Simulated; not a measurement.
Q: Coherent X-ray form factor from a spherical all-electron density. Calculated with a radial shooting solver on a logarithmic mesh with Libxc functionals: Dirac Kohn-Sham, Slater X-alpha with alpha = 0.613, spin-unpolarised, spherical densities, point nucleus.

sin(theta)/lambda (1/angstrom),f0 (electrons)
0.05,91.182
0.1,87.100
0.15,82.490
0.2,77.911
0.25,73.494
0.3,69.336
0.4,62.017
0.5,55.926
0.6,50.747
0.8,42.336
1,35.904
1.25,29.695
1.5,24.771
2,18.016

The species is in the configuration that NIST lists as its ground one. Which atom or ion scatters so?

A: Neutral neptunium, [Rn] 5f4 6d1 7s2. Extrapolating in s^2 from the first two rows gives f0(0) = 92.5, near the electron count 93; among species with that count, the fall with angle is slower the higher Z, and the table is that of Z = 93; from so few rows the species is fixed only to a neighbour or two.

Cost: the calculation behind this needed 0.25 s (wall time) on one thread (processor not recorded).
